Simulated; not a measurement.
Ideal-gas functions of BFH4O2Si, SMILES `BO[SiH](O)F` at 500 K and 1 bar, from a frequency run at PBE0-D4/def2-TZVP.

Molar mass 93.93 g/mol, point group C1 (symmetry number 1), electronic degeneracy 1, moments of inertia 74.359, 161.897, 212.345 u Å². Harmonic wavenumbers (cm⁻¹, unscaled): 40, 132, 166, 222, 298, 341, 409, 753, 774, 840, 848, 949, 991, 1026, 1062, 1235, 1391, 2286, 2548, 2649, 3939.

Use S(trans) = R[1.5 ln M + 2.5 ln T − 1.1517]; rotational temperatures θ = 24.2544 K / I; S(rot) = R[ln(√π/σ · √(T³/θAθBθC)) + 1.5]; for each mode x = 1.438777 ν̃/T, S = R[x/(eˣ − 1) − ln(1 − e⁻ˣ)] and H = RT x/(eˣ − 1); 1 cm⁻¹ = 0.0119627 kJ/mol; R = 8.31446 J/(mol·K).

Task: By hand: the entropy, in J/(mol·K).

Result: Translation 176.3. Rotation: θ = 0.3262, 0.1498, 0.1142 K, giving 116.3. Vibration, mode by mode: 26.29, 16.41, 14.54, 12.18, 9.84, 8.80, 7.42, 3.34, 3.19, 2.74, 2.69, 2.14, 1.95, 1.80, 1.66, 1.11, 0.77, 0.09, 0.05, 0.04, 0.00, in all 117.1. Electronic 0.0. Sum 409.7 J/(mol·K).

Task: By hand: H − E and G − E in kJ/mol, counted from the electronic energy.

Result: Zero-point energy ½ × 22899 × 0.0119627 = 137.0; thermal vibration 28.7; translation, rotation and pV give 4 RT = 16.6. H − E = 182.3 kJ/mol, and G − E = 182.3 − 500 × 409.7/1000 = -22.5 kJ/mol.

Vibration gives 29 % of the entropy, 42.7 J/(mol·K) of it from the modes under 150 cm⁻¹: soft modes count most, and the harmonic formula is weakest for them. The sum counts one conformer and one mirror image; others add a mixing term.

Wall times of runs on this molecule (9 atoms): PBE0-D4/def2-TZVP relaxation, 66 s; PBE0-D4/def2-TZVP vibrational analysis, 2.1 min. They ran on 2 threads of Arm Neoverse V2. The hosts were shared, and the program was a development build.
